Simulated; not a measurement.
Consider the redistribution: `F[CH2][GaH][SnH3]` + `C[SiH]1CO1` → `[SnH3][SiH]1CO1` + `[CH3][GaH][CH2]F`.

Gas-phase electronic energies from the program, PBE0-D4/def2-TZVP geometries. CBS: MP2 limit from def2 TZ/QZ plus the TZ coupled-cluster correction, frozen cores. Functionals use def2-TZVPP. def2 core potentials past Kr. For Ga, Sn outer-core shells are correlated without core-valence functions, which leaves a few kJ/mol of doubt a bond. Scalar relativity is left out up to krypton. Each species was taken in one conformer, which may not be the lowest.

`F[CH2][GaH][SnH3]`:

Cartesian coordinates in Å:
```
F -0.691 -0.472 2.088
C 0.551 -0.926 1.654
Ga 0.921 -0.374 -0.226
Sn -0.903 1.030 -1.469
H 1.314 -0.531 2.336
H 0.568 -2.018 1.754
H 2.294 -0.816 -0.861
H -0.456 1.440 -3.069
H -2.379 0.173 -1.562
H -1.218 2.494 -0.643
```

`C[SiH]1CO1`:

```xyz
10

C     0.193   -1.276   -0.901
Si   -0.481   -0.106    0.366
C     0.302    1.460    0.803
O    -0.852    1.439   -0.121
H     0.663   -2.139   -0.423
H     0.933   -0.775   -1.528
H    -0.611   -1.647   -1.543
H    -1.449   -0.738    1.292
H     0.086    1.981    1.733
H     1.217    1.802    0.321
```

`[SnH3][SiH]1CO1`:

Cartesian coordinates in Å:
```
Sn -0.828 -1.228 -1.212
Si 0.380 0.775 -0.187
C 0.838 0.821 1.568
O -0.377 1.497 1.120
H -2.173 -0.723 -2.132
H 0.229 -2.093 -2.237
H -1.358 -2.257 0.038
H 1.043 1.717 -1.125
H 1.600 1.508 1.932
H 0.645 -0.017 2.235
```

`[CH3][GaH][CH2]F`:

```xyz
10

C     1.127   -0.673   -1.130
Ga   -0.617   -0.088   -0.450
C    -0.775    0.714    1.368
F     0.460    0.781    2.014
H     1.098   -1.736   -1.382
H     1.373   -0.135   -2.050
H     1.918   -0.504   -0.399
H    -1.942   -0.222   -1.294
H    -1.455    0.132    2.003
H    -1.186    1.730    1.322
```

```json
{"level": "ωB97M-V", "ΔE (kcal/mol)": "12.0"}
{"level": "MP2/def2-TZVPP", "ΔE (kcal/mol)": "10.9"}
{"level": "CCSD/def2-TZVPP", "ΔE (kcal/mol)": "11.3"}
{"level": "HF/def2-QZVPP", "ΔE (kcal/mol)": "13.6"}
{"level": "MP2/def2-QZVPP", "ΔE (kcal/mol)": "10.9"}
{"level": "SCS-MP2/def2-QZVPP", "ΔE (kcal/mol)": "11.1"}
{"level": "MP2/CBS(def2)", "ΔE (kcal/mol)": "11.0"}
{"level": "CCSD/CBS(def2)", "ΔE (kcal/mol)": "11.4"}
```

(1) What does CCSD(T)/CBS give? (An estimate is asked.)

Largest T1 diagnostic among the species: 0.015.

Results:

(1) The calculation gave: +10.8 kcal/mol. The listed levels differ from it by 1.2, 0.1, 0.5, 2.8, 0.1, 0.3, 0.2, 0.6 kcal/mol.

From PBE to PBE0 (25 % exact exchange), in def2-TZVPP and without D4, ΔE moves by +0.8 kcal/mol. In def2-TZVPP, CCSD(T) changes the Hartree–Fock value by −2.9 kcal/mol (the triples alone add −0.5 kcal/mol) and MP2 changes it by −2.8 kcal/mol.

CCSD(T)/CBS has its own doubt, a few kJ/mol and more with outer-core shells, so smaller differences from it don't rank the levels.

Wall times of runs on species here (10 atoms): PBE0-D4/def2-TZVPP single point (4 runs), 2 to 7 s each; wB97M-V/def2-TZVPP single point (4 runs), 6.5 to 24 s each; B97M-V/def2-TZVPP single point (3 runs), 5 to 19 s each; PBE0-D4/def2-TZVP relaxation (4 runs), 23 s to 4.9 min each; CCSD(T)/def2-TZVPP single point (4 runs), 30 s to 3.6 min each; PBE0-D4/def2-TZVP vibrational analysis (3 runs), 97 s to 5.2 min each. They ran on 2 to 4 threads of various Arm Neoverse and Intel Xeon processors (where recorded). Some hosts were shared, so the times are rough. The program was a development build.
